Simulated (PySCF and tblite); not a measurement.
The numbers below are computed, except where a source is named.
C₇H₈, numbered as in [CH:1]#[C:2][C@@H:3]1[CH:4]=[CH:5][CH2:6][CH2:7]1.

Conformers came from 60 starts (ETKDG and KDG, MMFF94s, GFN2-xTB); geometries are GFN2-xTB. Free energies are PBE0-D3(BJ)/def2-SVP (IEF-PCM, tetrahydrofuran) single points with GFN2-xTB rigid-rotor and vibrational terms (modes under about 100 cm⁻¹ blended into free rotors). Symmetry numbers and mirror images are counted. Conformers within 2.5 kcal/mol (GFN2-xTB free energy) were kept, 3 at most. Run with PySCF (density fitting) and tblite.

The 5-ring runs over atoms 3–4–5–6–7.

```json
{"conformer": "1", "shape": "5-ring envelope (ring torsions -1, -11, 17, -18, 12°)", "symmetry": "C1"}
{"conformer": "2", "shape": "5-ring envelope (ring torsions 0, 12, -18, 18, -12°)", "symmetry": "C1"}
```

**Question.** Which of these conformers is the most populated at 298.15 K, and with what share?

**Answer.** Conformer 2, about 62 %. The lead over the next is within the error of the method.

**Question.** Give the DFT energies and free energies relative to the lowest, and all weights.

**Answer.** 
```csv
conformer,shape,E(DFT) kcal/mol,G(298.15 K) kcal/mol,weight %
1,"5-ring envelope (ring torsions -1, -11, 17, -18, 12°)",0.24,0.29,38.0
2,"5-ring envelope (ring torsions 0, 12, -18, 18, -12°)",0.00,0.00,62.0
```

**Question.** How does its share change from 180 K to 400 K?

**Answer.** From 69 % to 59 %; the mixing entropy goes from 1.23 to 1.34 cal/(mol K).

Timing: the run behind this (15 atoms in its input) took 1.8 min (wall time) on one thread of Arm Neoverse V1. The host was shared, so the time is rough.
